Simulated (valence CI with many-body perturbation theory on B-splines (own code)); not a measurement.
## Which ion has this spectrum?

A relativistic CI+MBPT calculation for an atom or ion with 49 electrons gives these levels (eV):

```tsv
J	Parity	E	g
9/2	odd	0.000	0.82
3/2	odd	10.073	0.81
5/2	odd	16.726	0.82
11/2	odd	40.258	0.98
9/2	odd	45.239	0.98
13/2	odd	49.109	0.99
5/2	odd	49.312	1.00
3/2	odd	49.713	1.23
7/2	odd	49.729	0.98
15/2	odd	53.574	1.00
7/2	odd	54.621	1.06
5/2	odd	57.160	1.07
1/2	odd	57.228	0.21
3/2	odd	57.328	1.03
```

The energies are calculated, and their last digits are not significant.

Q: Which is it?
A. Cn63+
B. Nh64+
C. Ds61+
D. Rg62+

A: D. Rg62+, ground level (4f5/2^3) J=9/2.

Cost: the calculation behind this needed 42 s (wall time) on one thread of Intel Xeon at 2.3 GHz. The host was shared with other jobs.
